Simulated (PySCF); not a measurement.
Cartesian coordinates in Å; atom numbers follow the order of the lines, from 1:
```xyz
16

Al   -1.5227    1.5813    0.0343
H    -3.0055    2.0152   -0.3356
H    -0.4136    2.4781    0.7524
Te   -1.6687   -0.6979    1.4842
C     0.3960   -0.6156    2.1475
Al   -1.0687   -1.6573   -0.9703
H     0.2800   -2.4925   -0.7917
H    -2.4225   -2.1592   -1.6339
Te   -0.3558    0.6347   -2.2129
C     1.6520    0.6680   -1.3904
H     0.7604    0.4140    2.0467
H     0.4164   -0.9252    3.1993
H     0.9919   -1.3053    1.5370
H     1.6833    1.3863   -0.5620
H     1.9119   -0.3405   -1.0462
H     2.3312    0.9819   -2.1920
```

- σ from GIAO-B3LYP/pcSseg-1 (pcSseg-2 on Al, def2-TZVP on Te)
- PBE0-D3(BJ)/def2-SVP structure
- program: PySCF
- scalar relativity only through the core potential, one averaged value for each set of equivalent atoms, one computed conformer, in vacuum

References, each an isolated molecule treated in the same way: TMS for ¹³C (σref 179.24) and ¹H (σref 31.38); ²⁷Al (σref 571.15) against [Al(H2O)6]3+.

| atoms | nucleus | count | δ (ppm) |
| --- | --- | --- | --- |
| H11/H12/H13/H14/H15/H16 | ¹H | 6 | 1.81 |
| Al1/Al6 | ²⁷Al | 2 | 174.4 |
| H2/H3/H7/H8 | ¹H | 4 | ? |
| C5/C10 | ¹³C | 2 | ? |

Complete the table.

## Answers


- C5/C10: 6.0 ppm, carbon bonded to Te, 3 H
- H2/H3/H7/H8: 4.99 ppm, hydrogen on an aluminium bonded to 2 Te

Te is described by an effective core potential, so it has no shielding of its own here; spin–orbit effects on the atoms bonded to it, which can be large, are absent, and the values of these neighbours are rough. Hydrides on Al or Ga are broadened by the quadrupolar metal nucleus. Shifts are as computed, not scaled to solution data. Of 1309 compounds with measured shifts, 239 miss one by over three times the rms of a fit or turn the order of signals round; such compounds aren't used in these exercises.

The PySCF run behind this (16 atoms in its input) took 92 s on one thread of Arm Neoverse N1, with a peak memory of 1.5 GiB. The host was shared with other jobs, which can slow a run.
